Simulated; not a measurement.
The numbers below are computed, except where a source is named.
All-electron atom: Rf in [Hg] 5f14 6p5.75 6d2 7s2 7d0.25 (fractional occupations, a model configuration).

Code: a radial shooting solver on a logarithmic mesh with Libxc functionals. Model: Dirac Kohn-Sham, LDA (Slater exchange, Perdew-Wang correlation), spin-unpolarised, spherical densities, finite nucleus; open shells fill j = l - 1/2 first; Fermi nuclear charge, rms radius 5.95 fm (estimated from 0.836 A^(1/3) + 0.57 fm).

Energy parts (hartree):
part                        energy
total                  -38694.1725
kinetic                 51307.5154
electron-nucleus      -103559.0854
Hartree                 14144.3043
exchange-correlation     -586.9068

Orbitals (lengths in bohr, moments of r in powers of bohr; r(max) is where P^2 peaks):
[
 {"orbital": "1s1/2", "occ.": "2", "eigenvalue (hartree)": "-5770.067", "<r^2>": "0.0001816", "r(max)": "0.006363"},
 {"orbital": "2s1/2", "occ.": "2", "eigenvalue (hartree)": "-1132.119", "<r^2>": "0.002616", "r(max)": "0.03980"},
 {"orbital": "2p1/2", "occ.": "2", "eigenvalue (hartree)": "-1099.034", "<r^2>": "0.001737", "r(max)": "0.02713"},
 {"orbital": "2p3/2", "occ.": "4", "eigenvalue (hartree)": "-835.0274", "<r^2>": "0.002888", "r(max)": "0.03778"},
 {"orbital": "3s1/2", "occ.": "2", "eigenvalue (hartree)": "-296.5713", "<r^2>": "0.01707", "r(max)": "0.1134"},
 {"orbital": "3p1/2", "occ.": "2", "eigenvalue (hartree)": "-280.8143", "<r^2>": "0.01507", "r(max)": "0.1039"},
 {"orbital": "3p3/2", "occ.": "4", "eigenvalue (hartree)": "-218.0800", "<r^2>": "0.02106", "r(max)": "0.1247"},
 {"orbital": "3d3/2", "occ.": "4", "eigenvalue (hartree)": "-193.2312", "<r^2>": "0.01555", "r(max)": "0.09486"},
 {"orbital": "3d5/2", "occ.": "6", "eigenvalue (hartree)": "-181.5674", "<r^2>": "0.01710", "r(max)": "0.1002"},
 {"orbital": "4s1/2", "occ.": "2", "eigenvalue (hartree)": "-80.79937", "<r^2>": "0.07737", "r(max)": "0.2511"},
 {"orbital": "4p1/2", "occ.": "2", "eigenvalue (hartree)": "-73.31721", "<r^2>": "0.07577", "r(max)": "0.2457"},
 {"orbital": "4p3/2", "occ.": "4", "eigenvalue (hartree)": "-55.98135", "<r^2>": "0.1009", "r(max)": "0.2847"},
 {"orbital": "4d3/2", "occ.": "4", "eigenvalue (hartree)": "-44.19069", "<r^2>": "0.09721", "r(max)": "0.2709"},
 {"orbital": "4d5/2", "occ.": "6", "eigenvalue (hartree)": "-41.19033", "<r^2>": "0.1047", "r(max)": "0.2814"},
 {"orbital": "4f5/2", "occ.": "6", "eigenvalue (hartree)": "-25.64202", "<r^2>": "0.09263", "r(max)": "0.2327"},
 {"orbital": "4f7/2", "occ.": "8", "eigenvalue (hartree)": "-24.78922", "<r^2>": "0.09599", "r(max)": "0.2372"},
 {"orbital": "5s1/2", "occ.": "2", "eigenvalue (hartree)": "-19.18814", "<r^2>": "0.3094", "r(max)": "0.5063"},
 {"orbital": "5p1/2", "occ.": "2", "eigenvalue (hartree)": "-15.99860", "<r^2>": "0.3262", "r(max)": "0.5141"},
 {"orbital": "5p3/2", "occ.": "4", "eigenvalue (hartree)": "-11.32340", "<r^2>": "0.4350", "r(max)": "0.5905"},
 {"orbital": "5d3/2", "occ.": "4", "eigenvalue (hartree)": "-6.65932", "<r^2>": "0.5144", "r(max)": "0.6195"},
 {"orbital": "5d5/2", "occ.": "6", "eigenvalue (hartree)": "-5.97684", "<r^2>": "0.5578", "r(max)": "0.6428"},
 {"orbital": "6s1/2", "occ.": "2", "eigenvalue (hartree)": "-2.88221", "<r^2>": "1.463", "r(max)": "1.049"},
 {"orbital": "6p1/2", "occ.": "2", "eigenvalue (hartree)": "-1.88699", "<r^2>": "1.785", "r(max)": "1.125"},
 {"orbital": "6p3/2", "occ.": "3.75", "eigenvalue (hartree)": "-1.13166", "<r^2>": "2.674", "r(max)": "1.344"},
 {"orbital": "5f5/2", "occ.": "6", "eigenvalue (hartree)": "-0.75547", "<r^2>": "1.040", "r(max)": "0.7356"},
 {"orbital": "5f7/2", "occ.": "8", "eigenvalue (hartree)": "-0.64540", "<r^2>": "1.116", "r(max)": "0.7515"},
 {"orbital": "7s1/2", "occ.": "2", "eigenvalue (hartree)": "-0.26320", "<r^2>": "11.60", "r(max)": "2.724"},
 {"orbital": "6d3/2", "occ.": "2", "eigenvalue (hartree)": "-0.15569", "<r^2>": "7.759", "r(max)": "1.853"},
 {"orbital": "6d5/2", "occ.": "0", "eigenvalue (hartree)": "-0.12038", "<r^2>": "9.493", "r(max)": "2.002"},
 {"orbital": "7p1/2", "occ.": "0", "eigenvalue (hartree)": "-0.11228", "<r^2>": "20.08", "r(max)": "3.433"},
 {"orbital": "7p3/2", "occ.": "0", "eigenvalue (hartree)": "-0.06608", "<r^2>": "32.62", "r(max)": "4.324"},
 {"orbital": "7d3/2", "occ.": "0.25", "eigenvalue (hartree)": "-0.01029", "<r^2>": "570.0", "r(max)": "21.56"},
 {"orbital": "7d5/2", "occ.": "0", "eigenvalue (hartree)": "-0.01023", "<r^2>": "576.4", "r(max)": "21.66"},
 {"orbital": "6f5/2", "occ.": "0", "eigenvalue (hartree)": "-0.00422", "<r^2>": "870.1", "r(max)": "26.28"},
 {"orbital": "6f7/2", "occ.": "0", "eigenvalue (hartree)": "-0.00422", "<r^2>": "870.1", "r(max)": "26.28"}
]

The highest occupied level is 7d3/2 at -0.280 eV. The configuration is held as typed, so some empty levels lie below it. The density falls to 0.001 e/bohr^3 at r = 4.83 bohr. The electron density at the nucleus is 1.711e+07 e/bohr^3. Summed over all electrons, <r^2> = 224.7 bohr^2, which gives a Langevin (diamagnetic) susceptibility term of -178 x 10^-6 cm^3/mol.

The calculation behind this needed 0.22 s of wall time on one thread (processor not recorded).
